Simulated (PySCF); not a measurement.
**C2H9ClGeOSi**

The system: C2H9ClGeOSi, a small molecule; neutral, singlet. The structure, one conformer, was relaxed in the gas phase by PBE0-D3(BJ)/def2-SVP. No frequency run checks that it is a minimum.

SMILES: [CH3][Ge]([OH])([Cl])[CH2][SiH3]

Coordinates in Å:
```
Ge1     0.591    0.510   -0.174
C2      2.479    0.282    0.187
C3     -0.506   -1.077   -0.257
Si4    -2.342   -0.723    0.022
O5     -0.202    1.532    1.043
Cl6     0.429    1.545   -2.084
H7      2.924   -0.393   -0.558
H8      2.616   -0.146    1.190
H9      2.995    1.252    0.136
H10    -0.363   -1.534   -1.250
H11    -0.149   -1.802    0.494
H12    -2.615   -0.453    1.462
H13    -2.776    0.442   -0.803
H14    -3.139   -1.920   -0.394
H15     0.050    2.461    1.001
```

Shieldings: GIAO PBE0/pcSseg-1. Shifts are against computed references at the same level: C TMS (σ 184.4 ppm), H TMS (σ 31.27 ppm), Si TMS (σ 352.0 ppm). Core levels by delta-SCF with SCAN, pcX-2 on the ionised atom and pcseg-1 elsewhere, spin-free X2C (2p3/2 is the spin-free 2p value less a third of a first-order spin-orbit splitting); from the vacuum level, for chosen atoms.

Q: Give the shieldings and core levels atom by atom.

A: 
| atoms | bonded to | σ (ppm) | δ (ppm) | core level (eV) |
| --- | --- | --- | --- | --- |
| Ge1 | 2 C + 1 Cl + 1 O | 1181.0 | - | - |
| C2 | 1 Ge + 3 H | 176.5 | 7.9 | 1s 290.66 |
| C3 | 1 Ge + 1 Si + 2 H | 186.1 | -1.7 | 1s 290.20 |
| Si4 | 1 C + 3 H | 422.4 | -70.4 | 2p3/2 106.60 |
| O5 | 1 Ge + 1 H | 269.8 | - | 1s 538.02 |
| Cl6 | 1 Ge | 897.3 | - | 2p3/2 205.20 |
| H7 H8 H9 | 1 C | 30.55 | 0.72 | - |
| H10 | 1 C | 31.05 | 0.22 | - |
| H11 | 1 C | 30.91 | 0.36 | - |
| H12 H13 H14 | 1 Si | 27.14 | 4.12 | - |
| H15 | 1 O | 30.24 | 1.03 | - |

Values are those of this one static structure, with the three H of a rotating XH3 group averaged; atoms that internal rotation interchanges would show their mean in an NMR spectrum.

Q: Which of C2, C3 holds its core electrons tightest, and by how much against the loosest?

A: C2 (bonded to 1 Ge + 3 H), by 0.46 eV over C3 (bonded to 1 Ge + 1 Si + 2 H).

Q: By CAM-B3LYP/def2-SVPD (TDDFT singlets, Tamm-Dancoff triplets, ionisation by delta-SCF), where does absorption start, and what does vertical ionisation take?

A: The lowest singlet lies at 7.38 eV (f 0.129), the lowest triplet at 6.90 eV; vertical ionisation takes 10.38 eV.

Shieldings and excitations lack spin-orbit coupling, which matters at and next to atoms heavier than Zn.

The 3 runs behind this took 7.6 min in all, one thread each of Arm Neoverse V1 on a shared host, launched as `OMP_NUM_THREADS=1 python cluster_run.py task.json out`.
